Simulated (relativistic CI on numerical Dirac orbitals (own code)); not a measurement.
## Calculated levels, Lv67+

Method of calculation: Dirac-Coulomb-Breit CI, KLI orbitals optimised for each configuration, model QED (radiative potential, 1s self-energy scaled to tabulated hydrogen-like ionisation energies up to Z = 110 and extrapolated), unscaled Slater integrals (own radial code, finite nucleus).

Configuration list (outside the closed core [Ar] 3d10): 4s2 4p6 4d10 4f3, 4s2 4p6 4d9 4f4, 4s2 4p6 4d10 4f2 5s, 4s2 4p5 4d10 4f4, 4s2 4p6 4d10 4f 5s2, 4s2 4p6 4d10 4f2 5p, 4s2 4p6 4d9 4f3 5s, 4s 4p6 4d10 4f4, 4s2 4p6 4d10 4f 5s 5p, 4s2 4p6 4d9 4f2 5s2, 4s2 4p6 4d10 4f2 5d, 4s2 4p6 4d10 4f2 6s, 4s 4p6 4d10 4f2 5s2. Levels of other configurations are missing.

The lowest level is 4s2 4p6 4d10 4f3 4I°_9/2, with 53 % of that term; Hund's rules for 4s2 4p6 4d10 4f3 give 4I° with J = 9/2, in agreement.

| No. | Configuration | Term | J | E (Ry) | % | Landé g | jj configuration (%) |
| --- | --- | --- | --- | --- | --- | --- | --- |
| 1 | 4s2 4p6 4d10 4f3 | 4I° | 9/2 | 0.0000 | 53 | 0.822 | 4f5/2^3 (99) |
| 2 | 4s2 4p6 4d10 4f3 | 2D° | 3/2 | 0.8411 | 46 | 0.817 | 4f5/2^3 (99) |
| 3 | 4s2 4p6 4d10 4f3 | 2F° | 5/2 | 1.3955 | 41 | 0.818 | 4f5/2^3 (99) |
| 4 | 4s2 4p6 4d10 4f3 | 4I° | 11/2 | 3.7714 | 84 | 0.975 | 4f5/2^2 4f7/2 (100) |
| 5 | 4s2 4p6 4d10 4f3 | 2G° | 9/2 | 4.1754 | 35 | 0.981 | 4f5/2^2 4f7/2 (99) |
| 6 | 4s2 4p6 4d10 4f3 | 2K° | 13/2 | 4.4890 | 62 | 0.983 | 4f5/2^2 4f7/2 (98) |
| 7 | 4s2 4p6 4d10 4f3 | 4F° | 5/2 | 4.5235 | 62 | 0.999 | 4f5/2^2 4f7/2 (100) |
| 8 | 4s2 4p6 4d10 4f3 | 2G° | 7/2 | 4.5491 | 54 | 0.975 | 4f5/2^2 4f7/2 (100) |
| 9 | 4s2 4p6 4d10 4f3 | 4F° | 3/2 | 4.5596 | 33 | 1.220 | 4f5/2^2 4f7/2 (99) |
| 10 | 4s2 4p6 4d10 4f3 | 2L° | 15/2 | 4.8470 | 55 | 0.995 | 4f5/2^2 4f7/2 (99) |
| 11 | 4s2 4p6 4d10 4f3 | 4G° | 7/2 | 4.9688 | 55 | 1.062 | 4f5/2^2 4f7/2 (99) |
| 12 | 4s2 4p6 4d10 4f3 | 4D° | 5/2 | 5.1710 | 38 | 1.066 | 4f5/2^2 4f7/2 (99) |
| 13 | 4s2 4p6 4d10 4f3 | 4D° | 1/2 | 5.1778 | 67 | 0.204 | 4f5/2^2 4f7/2 (100) |
| 14 | 4s2 4p6 4d10 4f3 | 4D° | 3/2 | 5.1833 | 41 | 1.025 | 4f5/2^2 4f7/2 (99) |
| 15 | 4s2 4p6 4d10 4f3 | 2I° | 11/2 | 5.1867 | 45 | 1.022 | 4f5/2^2 4f7/2 (99) |
| 16 | 4s2 4p6 4d10 4f3 | 2H° | 9/2 | 5.5584 | 40 | 1.040 | 4f5/2^2 4f7/2 (97) |
| 17 | 4s2 4p6 4d10 4f3 | 2F° | 7/2 | 6.8890 | 47 | 1.159 | 4f5/2^2 4f7/2 (95) |
| 18 | 4s2 4p6 4d10 4f3 | 4I° | 13/2 | 7.8371 | 76 | 1.057 | 4f5/2 4f7/2^2 (99) |
| 19 | 4s2 4p6 4d10 4f3 | 2H° | 9/2 | 8.2910 | 41 | 1.062 | 4f5/2 4f7/2^2 (99) |
| 20 | 4s2 4p6 4d10 4f3 | 4I° | 15/2 | 8.3914 | 44 | 1.068 | 4f5/2 4f7/2^2 (97) |
| 21 | 4s2 4p6 4d10 4f3 | 2H° | 11/2 | 8.4052 | 62 | 1.096 | 4f5/2 4f7/2^2 (99) |
| 22 | 4s2 4p6 4d10 4f3 | 4F° | 7/2 | 8.4483 | 53 | 1.072 | 4f5/2 4f7/2^2 (99) |
| 23 | 4s2 4p6 4d10 4f3 | 4S° | 3/2 | 8.5746 | 43 | 1.296 | 4f5/2 4f7/2^2 (99) |
| 24 | 4s2 4p6 4d10 4f3 | 4G° | 9/2 | 8.8221 | 55 | 1.114 | 4f5/2 4f7/2^2 (99) |
| 25 | 4s2 4p6 4d10 4f3 | 2D° | 5/2 | 8.8234 | 65 | 1.159 | 4f5/2 4f7/2^2 (99) |
| 26 | 4s2 4p6 4d10 4f3 | 2I° | 11/2 | 9.0370 | 40 | 1.067 | 4f5/2 4f7/2^2 (99) |
| 27 | 4s2 4p6 4d10 4f3 | 2P° | 1/2 | 9.0386 | 67 | 0.433 | 4f5/2 4f7/2^2 (100) |
| 28 | 4s2 4p6 4d10 4f3 | 2I° | 13/2 | 9.0588 | 83 | 1.041 | 4f5/2 4f7/2^2 (100) |
| 29 | 4s2 4p6 4d10 4f3 | 2L° | 17/2 | 9.1401 | 100 | 1.047 | 4f5/2 4f7/2^2 (100) |
| 30 | 4s2 4p6 4d10 4f3 | 2D° | 3/2 | 9.2847 | 45 | 0.991 | 4f5/2 4f7/2^2 (99) |
| 31 | 4s2 4p6 4d10 4f3 | 2F° | 5/2 | 9.4197 | 46 | 0.957 | 4f5/2 4f7/2^2 (99) |
| 32 | 4s2 4p6 4d10 4f3 | 4D° | 7/2 | 9.5560 | 48 | 1.224 | 4f5/2 4f7/2^2 (95) |
| 33 | 4s2 4p6 4d10 4f3 | 2G° | 9/2 | 9.8895 | 68 | 1.046 | 4f5/2 4f7/2^2 (98) |
| 34 | 4s2 4p6 4d10 4f3 | 2G° | 7/2 | 10.2222 | 49 | 1.023 | 4f5/2 4f7/2^2 (97) |
| 35 | 4s2 4p6 4d10 4f3 | 2F° | 5/2 | 11.2526 | 73 | 0.928 | 4f5/2 4f7/2^2 (94) |
| 36 | 4s2 4p6 4d10 4f3 | 4I° | 15/2 | 12.1158 | 48 | 1.109 | 4f7/2^3 (98) |
| 37 | 4s2 4p6 4d10 4f3 | 2G° | 9/2 | 12.5281 | 49 | 1.122 | 4f7/2^3 (99) |
| 38 | 4s2 4p6 4d10 4f3 | 2H° | 11/2 | 12.8135 | 50 | 1.123 | 4f7/2^3 (99) |
| 39 | 4s2 4p6 4d10 4f3 | 2D° | 3/2 | 12.8877 | 42 | 1.112 | 4f7/2^3 (100) |
| 40 | 4s2 4p6 4d10 4f3 | 2D° | 5/2 | 13.7439 | 44 | 1.073 | 4f7/2^3 (94) |
| 41 | 4s2 4p6 4d10 4f3 | 2F° | 7/2 | 14.1975 | 60 | 1.115 | 4f7/2^3 (97) |
| 42 | 4d9 4f4(3H) | 4H | 9/2 | 31.2228 | 21 | 0.953 | 4d5/2^5 4f5/2^4 (98) |
| 43 | 4d9 4f4(3H) | 4H | 7/2 | 31.4918 | 21 | 0.862 | 4d5/2^5 4f5/2^4 (95) |
| 44 | 4d9 4f4(3H) | 4I | 11/2 | 31.6677 | 19 | 0.949 | 4d5/2^5 4f5/2^4 (98) |
| 45 | 4d9 4f4(3H) | 4G | 5/2 | 31.7818 | 24 | 0.792 | 4d5/2^5 4f5/2^4 (96) |
| 46 | 4d9 4f4(3H) | 4F | 3/2 | 31.9066 | 30 | 0.687 | 4d5/2^5 4f5/2^4 (96) |
| 47 | 4d9 4f4(3F) | 4P | 1/2 | 31.9876 | 37 | 1.667 | 4d5/2^5 4f5/2^4 (97) |
| 48 | 4d9 4f4(3H) | 2K | 13/2 | 32.1045 | 23 | 0.956 | 4d5/2^5 4f5/2^4 (98) |
| 49 | 4d9 4f4(3H) | 4F | 3/2 | 32.1760 | 24 | 0.877 | 4d5/2^5 4f5/2^4 (95) |
| 50 | 4d9 4f4(3F) | 4F | 5/2 | 32.2453 | 17 | 1.088 | 4d5/2^5 4f5/2^4 (98) |
| 51 | 4d9 4f4(1D) | 2G | 9/2 | 32.4632 | 19 | 1.022 | 4d5/2^5 4f5/2^4 (97) |
| 52 | 4d9 4f4(1D) | 2F | 7/2 | 32.8275 | 17 | 1.057 | 4d5/2^5 4f5/2^4 (98) |
| 53 | 4d9 4f4(1S) | 2D | 5/2 | 34.0762 | 18 | 1.197 | 4d5/2^5 4f5/2^4 (96) |
| 54 | 4d9 4f4(5I) | 6I | 11/2 | 34.7309 | 25 | 1.078 | 4d5/2^5 4f5/2^3 4f7/2 (97) |
| 55 | 4d9 4f4(3F) | 4F | 9/2 | 35.0275 | 20 | 1.123 | 4d5/2^5 4f5/2^3 4f7/2 (97) |
| 56 | 4d9 4f4(5I) | 6K | 13/2 | 35.0421 | 24 | 1.058 | 4d5/2^5 4f5/2^3 4f7/2 (97) |
| 57 | 4d9 4f4(5I) | 4I | 9/2 | 35.1573 | 28 | 0.954 | 4d5/2^5 4f5/2^3 4f7/2 (97) |
| 58 | 4d9 4f4(5F) | 6P | 3/2 | 35.2444 | 27 | 1.778 | 4d5/2^5 4f5/2^3 4f7/2 (97) |
| 59 | 4d9 4f4(3F) | 4F | 7/2 | 35.2630 | 21 | 1.187 | 4d5/2^5 4f5/2^3 4f7/2 (97) |
| 60 | 4d9 4f4(5G) | 6F | 5/2 | 35.2896 | 22 | 1.271 | 4d5/2^5 4f5/2^3 4f7/2 (97) |
| 61 | 4d9 4f4(3H) | 4K | 15/2 | 35.3192 | 24 | 1.048 | 4d5/2^5 4f5/2^3 4f7/2 (97) |
| 62 | 4d9 4f4(5I) | 4H | 7/2 | 35.3877 | 25 | 0.894 | 4d5/2^5 4f5/2^3 4f7/2 (97) |
| 63 | 4d9 4f4(5I) | 4G | 5/2 | 35.4166 | 26 | 0.789 | 4d5/2^5 4f5/2^3 4f7/2 (97) |
| 64 | 4d9 4f4(5I) | 4K | 11/2 | 35.4652 | 35 | 0.952 | 4d5/2^5 4f5/2^3 4f7/2 (98) |
| 65 | 4s2 4p6 4d9 4f4 | 2I | 13/2 | 35.4790 | 21 | 1.013 | 4d5/2^5 4f5/2^3 4f7/2 (98) |
| 66 | 4d9 4f4(3K) | 4M | 19/2 | 35.5331 | 24 | 1.035 | 4d5/2^5 4f5/2^3 4f7/2 (99) |
| 67 | 4d9 4f4(3K) | 4L | 17/2 | 35.5395 | 25 | 1.044 | 4d5/2^5 4f5/2^3 4f7/2 (97) |
| 68 | 4d9 4f4(1L) | 2N | 21/2 | 35.5445 | 32 | 1.029 | 4d5/2^5 4f5/2^3 4f7/2 (99) |
| 69 | 4d9 4f4(3K) | 4H | 7/2 | 35.5574 | 29 | 0.934 | 4d5/2^5 4f5/2^3 4f7/2 (97) |
| 70 | 4d9 4f4(5I) | 4L | 15/2 | 35.6812 | 25 | 1.042 | 4d5/2^5 4f5/2^3 4f7/2 (98) |

Energies count from the lowest computed level; ° marks odd parity. Percentages are summed over parent terms; the parents shown are those of the largest component, closed shells are left out there. Filled j subshells are mostly left out of the jj labels.

The mean weight of the leading LS term, summed over parents, in these 70 levels is 42 %, and that of the leading jj configuration (from the same eigenvectors) 98 %, so jj coupling describes them better and the LS labels are nominal.

At this charge energies of transitions that change n are usually good to better than 1 %, and those within a shell (Δn = 0) to a few per cent.

LS names give the leading component of a level, which can be under half, so a name can repeat, a term be missing and a line seem to break the LS rules.

The run behind this took 1.4 s of wall time on one thread (processor not recorded).
